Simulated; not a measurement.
Rn2.8+, configuration [Hg] 6p(up 3, down 0.2) (fractional occupations, a model configuration). All-electron calculation, scalar-relativistic Kohn-Sham, BLYP, spin-polarised, spherical densities, finite nucleus; Fermi nuclear charge, rms radius 5.6915 fm. Program: a radial shooting solver on a logarithmic mesh with Libxc functionals.

Normalised radial functions P(r) = r R(r), r in bohr:

r          5p down    5d up
0.0006794   0.0020   0.0000
0.0007846   0.0025   0.0000
0.0009134   0.0033   0.0000
0.001063    0.0042   0.0000
0.001228    0.0053   0.0000
0.00143     0.0067   0.0000
0.001651    0.0085   0.0001
0.001922    0.0109   0.0001
0.002238    0.0139   0.0001
0.002584    0.0175   0.0002
0.003008    0.0223   0.0003
0.003502    0.0283   0.0005
0.004045    0.0355   0.0007
0.004709    0.0449   0.0010
0.005482    0.0566   0.0015
0.006331    0.0702   0.0022
0.00737     0.0876   0.0032
0.008511    0.1074   0.0047
0.009909    0.1321   0.0069
0.01154     0.1609   0.0102
0.01332     0.1916   0.0146
0.01551     0.2271   0.0212
0.01805     0.2641   0.0305
0.02085     0.2984   0.0426
0.02427     0.3300   0.0600
0.02826     0.3516   0.0833
0.03264     0.3568   0.1117
0.03799     0.3390   0.1493
0.04388     0.2935   0.1922
0.05108     0.2099   0.2439
0.05947     0.0890   0.2989
0.06868    -0.0542   0.3486
0.07995    -0.2196   0.3893
0.09308    -0.3724   0.4059
0.1075     -0.4723   0.3865
0.1251     -0.4936   0.3170
0.1445     -0.4084   0.1988
0.1682     -0.2023   0.0231
0.1959      0.0927  -0.1847
0.2262      0.3920  -0.3780
0.2633      0.6383  -0.5324
0.3066      0.7219  -0.5884
0.354       0.5998  -0.5199
0.4122      0.2648  -0.3141
0.4798     -0.2082   0.0009
0.5541     -0.6745   0.3484
0.6451     -1.0656   0.6977
0.745      -1.2607   0.9512
0.8673     -1.2565   1.0922
1.01       -1.0769   1.0918
1.166      -0.8196   0.9822
1.358      -0.5390   0.7943
1.58       -0.3087   0.5816
1.825      -0.1591   0.3941
2.125      -0.0676   0.2348
2.474      -0.0241   0.1237
2.857      -0.0075   0.0592
3.326      -0.0018   0.0233
3.841      -0.0003   0.0081
4.471      0.0000   0.0022
5.205      0.0000   0.0005
6.011      0.0000   0.0001
6.998      0.0000   0.0000

5p down: eigenvalue -156.25 eV, 3 radial nodes at r = 0.0652, 0.187, 0.450 bohr, <r> = 0.870 bohr, 90 % of the charge inside 1.24 bohr. 5d up: eigenvalue -74.854 eV, 2 radial nodes at r = 0.171, 0.480 bohr, <r> = 1.07 bohr, 90 % of the charge inside 1.59 bohr.

Run time: the calculation behind this took 0.29 s of wall time on one thread (processor not recorded).
